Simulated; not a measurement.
Exchange energies: the exact (Fock) value of the Kohn-Sham orbitals and density-functional approximations, in hartree. Species: Si4+ [Ne]; F2+ [He] 2s2 2p3; Ac2+ [Rn] 7s1; Te19+ [Ar] 3d10 4s2 4p3; Eu [Xe] 4f7 6s2. Calculated with a radial shooting solver on a logarithmic mesh with Libxc functionals: non-relativistic Kohn-Sham, PBE, spin-polarised, spherical densities, point nucleus. Every spin shell is full or empty, so the densities are truly spherical. Functionals are evaluated on that one density, not self-consistently.

functional      Si4+       F2+      Ac2+     Te19+        Eu
exact       -19.1713  -9.18532  -408.069  -151.685  -230.294
LDA          -17.525   -8.2430   -393.08   -143.79   -220.63
B88          -19.154   -9.1692   -408.15   -151.69   -230.74
PBE          -19.035   -9.1071   -406.53   -150.97   -229.75
PBEsol       -18.447   -8.7811   -400.87   -148.02   -225.93
PW91         -19.114   -9.1419   -408.08   -151.60   -230.69
PW86         -19.248   -9.2300   -406.18   -151.42   -229.98
G96          -19.182   -9.1762   -409.82   -152.17   -231.57
EV93         -19.445   -9.4264   -405.68   -151.46   -229.66
APBE         -19.260   -9.2290   -408.82   -152.14   -231.29
TPSS         -19.213   -9.2108   -406.06   -151.24   -229.78
revTPSS      -19.094   -9.1695   -404.25   -150.25   -228.48
MVS          -19.143   -9.1581   -408.15   -151.63   -230.65

Time and hardware: 5 timed runs behind this took 0.15 to 0.47 s of wall time each (median 0.24 s), on one thread (processor not recorded).
